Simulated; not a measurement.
Input (PBE0/def2-QZVPP): A basis named .json is the Basis Set Exchange file of that set.

Input:
```yaml
crystal:
  periodic: [false, false, false]
  atoms:
    - {symbol: Ce, position_ang: [0.13363989, -0.03828835, 0.14979796]}
    - {symbol: O, position_ang: [0.72296942, 0.37648830, -1.55943872]}
    - {symbol: O, position_ang: [-1.69185865, -0.09889775, 0.47340352]}
basis:
  gaussian:
    orbitals: def2-QZVPP.json
hamiltonian:
  xc: {name: PBE0}
total_charge: -1
magnetization: {spin_polarized: true, initial_magnetization: 1}
```

End of the output:

```
WARN dft: RAYON_NUM_THREADS=1 ignored (pool sized by the plan → 1); use --threads N
Functional definition: PBE0
integrals: 0.22 GiB planned
1361 factors; their error is unknown
mean field: 1.76 GiB planned
mean field evaluation 1: about -17008.1284 eV, gradient 6.4e1 eV
mean field evaluation 2: about -15415.0450 eV, gradient 8.7e2 eV
mean field evaluation 4: about -16961.2741 eV, gradient 1.6e2 eV
mean field evaluation 8: about -17020.7306 eV, gradient 1.4e-1 eV
mean field evaluation 16: about -17019.1888 eV, gradient 2.0e1 eV
mean field -17020.73068183 eV, -625.5003154916 hartree, gradient 1.1e-5 eV, S^2 0.750694; 2 other end points of the search recorded, 0 dependent functions left out
reference -17020.73071605 eV, -625.5003167491 hartree; 24, 23 occupied and 231, 232 virtual orbitals, 1361 factors
Total energy: -17020.73071605 eV, -625.5003167491 hartree
```
